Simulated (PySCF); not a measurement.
Structure problem from calculated spectra and properties.

Formula: C3H10OSn.

| Item | Value |
| --- | --- |
| 1H NMR | chemical shifts (computed TMS as zero) by class: 5.70 (2 H), 4.03 (2 H), 1.22 (3 H), 0.51 (3 H) ppm [GIAO KT2/pcSseg-1 (def2-TZVP on Sn)] |
| Valence photoelectron | vertical ionisation energy: 9.34 eV [ΔSCF wB97X-D/def2-SVPD] |
| Rotational structure | rotational constants A, B, C: 7.238, 1.216, 1.080 GHz [PBE0-D3(BJ)/def2-SVP] |
| UV, first state | lowest singlet excitation: 6.07 eV (204 nm, f = 0.002) [TDDFT wB97X-D/def2-SVPD] |
| 13C NMR | chemical shifts (computed TMS as zero) by class: 68.1 (1 C), 22.4 (1 C), -5.4 (1 C) ppm [GIAO KT2/pcSseg-1 (def2-TZVP on Sn)] |
| NMR, other nuclei | isotropic shieldings of nuclei other than C and H, by class: 277 (1 O) ppm [GIAO KT2/pcSseg-1 (def2-TZVP on Sn)] |
| Dipole | 1.55 D [wB97X-D/def2-SVPD] |
| Polarisability | 83.7 au [wB97X-D/def2-SVPD] |
| Triplet | lowest triplet excitation (Tamm–Dancoff): 5.71 eV [TDA wB97X-D/def2-SVPD] |

Gas-phase values; electronic properties from PySCF, density fitting. Levels stand in brackets. Isolated species at its PBE0-D3(BJ)/def2-SVP geometry (one conformer only). Atoms past krypton carry effective core potentials; spin–orbit coupling is left out. NMR values are class means; diastereotopic atoms form classes of their own.

Question: Propose a structure and show how it fits.

Answer: 3 carbons fall into 3 classes; from least to most shielded: carbon bonded to C, O and 2 H (68.1 ppm), carbon bonded to C and 3 H (22.4 ppm), carbon bonded to Sn and 3 H (-5.4 ppm). Hydrogen classes from least to most shielded: 2 H on a tin bonded to C, O and 2 H (5.70 ppm), 2 H on a carbon bonded to C, O and 2 H (4.03 ppm), 3 H on a carbon bonded to C and 3 H (1.22 ppm), 3 H on a carbon bonded to Sn and 3 H (0.51 ppm, a mean of values up to 0.6 ppm apart in this geometry). The other shieldings belong to: 277 ppm, oxygen bonded to C and Sn. By its constants the optimised geometry is an asymmetric top. Structure: SnH2Me(OEt) (`[O](CC)[SnH2][CH3]`). Computed isomers that give other values at the same levels: `[CH3][Sn]([CH3])([CH3])[OH]` (rotational constant A: 2.567 GHz; this holds for the one conformer computed). The assignments are read from this structure; whether some other isomer fits the data as well wasn't checked. NMR values of atoms bound to Sn lack the spin–orbit term that these neighbours bring.

Wall times with 15 atoms in the input: KT2/pcSseg-1 Sn:def2-TZVP NMR shielding, 76 s; PBE0-D3(BJ)/def2-SVP geometry optimisation (2 runs), 69 s to 2.3 min each; TDDFT wB97X-D/def2-SVPD, 3.9 min. They ran on one thread of AMD EPYC or Arm Neoverse V1. The times give a sense of scale, and aren't a controlled comparison. The hosts were shared with other jobs.
